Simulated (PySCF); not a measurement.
## Identify the compound

An unknown has the formula C4H9FSi. Its calculated NMR data are:

¹H NMR (600 MHz, computed): δ 5.43 (m, 1H), 4.93 (m, 1H), 4.80 (m, 1H), 2.98 (m, 1H), 1.32 (d, 3H), 1.31 (m, 1H), 0.74 (m, 1H).

¹³C{¹H} NMR (computed): δ 91.5 (CH), 40.5 (CH), 19.4 (CH3), 10.4 (CH2).

[PySCF 2.14.0 with density-fitted response routines: shielding tensors at PBE0/pcSseg-1 (GIAO); GFN2-xTB geometry; non-relativistic Hamiltonian; one computed conformer; isolated molecule; fast rotation and ring inversion assumed for equivalent nuclei]

Scale: ¹H (σref 31.72), ¹³C (σref 186.93) against TMS (reference shieldings calculated alike).

Q: Choose the structure that fits.
A. C[C@@H]1C[SiH2][C@@H]1F
B. C[C@@H]1C[SiH2][C@H]1F
C. C[Si@H]1C[C@@H](F)C1
D. FC1([SiH3])CCC1
E. C[C@@H]1[SiH2]C[C@H]1F

A: A. 

1. The formula gives 1 degree of unsaturation (1 ring in the answer).
2. 4 carbon signals for 4 carbons: no two carbons are equivalent.
3. Carbon types of the structure: 2 × CH, 1 × CH2, 1 × CH3, leaving 2 H on heteroatoms.
4. δC 91.5: sp3 CH bonded to F and Si; the inductive effect lowers its shielding.
5. δC 40.5: sp3 CH in a ring; a saturated carbon with 3 carbon neighbours and no heteroatom attached.
6. δC 19.4: methyl carbon; a saturated carbon with 1 carbon neighbour and no heteroatom attached.
7. δC 10.4: sp3 CH2 bonded to Si; an electropositive neighbour leaves it electron-rich and shielded.
8. δH 1.32: hydrogen on a methyl carbon; far from electronegative atoms and π systems.

The others: C[C@@H]1C[SiH2][C@H]1F has carbons computed at 98.0, 43.1, 25.9, 10.5; C[C@@H]1[SiH2]C[C@H]1F has carbons computed at 97.8, 35.1, 19.3, 18.0; C[Si@H]1C[C@@H](F)C1 would give 3 carbon signals, not 4; FC1([SiH3])CCC1 would give 3 carbon signals, not 4.

Splittings by ¹⁹F in the carbon and heteronuclear signals aren't shown, as no couplings were computed. Shifts are as computed. Against solution values, carbons near 30 ppm lie about +3 ppm off and those near 130 ppm about +5 ppm. Of 1211 compounds with measured shifts, 218 miss one by over three times the rms of a fit or turn the order of signals round; such compounds aren't used in these exercises. No couplings were computed; multiplicities are counted from neighbouring protons, with m where these are inequivalent, close in shift, in a saturated or five-membered ring or joined by F or P, and br s for small geminal =CH2 splittings.

Cost: 5 timed runs behind this (PBE0/pcSseg-1 NMR shielding; inputs of 15 atoms) took 13 to 36 s of wall time each (median 22 s), on one thread of various Arm Neoverse and Intel Xeon processors. The hosts were shared, so the times are rough.
